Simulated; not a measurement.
B8C. The state is a singlet with charge 0. Geometry PBE0-D4/def2-SVP; atoms count from 1.

Cartesian coordinates in Å:
```
C 1.280 -0.257 0.995
B -1.644 0.983 -0.969
B -1.330 -0.259 -0.005
B 1.366 -1.593 0.439
B 0.974 -0.564 -0.745
B -0.206 0.350 -1.292
B -0.736 1.601 0.115
B 0.489 0.935 0.870
B -0.194 -1.196 0.592
```

The restricted singlet is unstable towards broken spin symmetry in Hartree–Fock (as tested in another run); at PBE0-D4/def2-TZVP this wasn't settled. Another isomer (singlet) lies 1.53 eV lower at PBE0-D4/def2-TZVP; other spin states weren't run for this one.

Question: Estimate the Mulliken populations from the PBE0/def2-TZVP orbitals of the program.

Answer: 
| atom | charge (e) |
| --- | --- |
| C1 | 0.14 |
| B2 | 0.31 |
| B3 | -0.11 |
| B4 | 0.11 |
| B5 | -0.05 |
| B6 | -0.11 |
| B7 | -0.01 |
| B8 | -0.22 |
| B9 | -0.05 |
Mulliken values depend strongly on the basis.

Question: And the Mayer bond orders between heavy atoms (over 0.3)?

Answer: C1–B4 1.21 (1.45 Å); C1–B5 0.49 (1.79 Å); C1–B8 1.35 (1.44 Å); C1–B9 0.49 (1.79 Å); B2–B3 0.94 (1.60 Å); B2–B6 0.94 (1.60 Å); B2–B7 1.11 (1.54 Å); B3–B6 0.52 (1.81 Å); B3–B7 0.46 (1.96 Å); B3–B9 1.14 (1.59 Å); B4–B5 0.93 (1.62 Å); B4–B9 0.93 (1.62 Å); B5–B6 1.14 (1.59 Å); B5–B9 0.39 (1.89 Å); B6–B7 0.46 (1.96 Å); B7–B8 1.18 (1.59 Å).
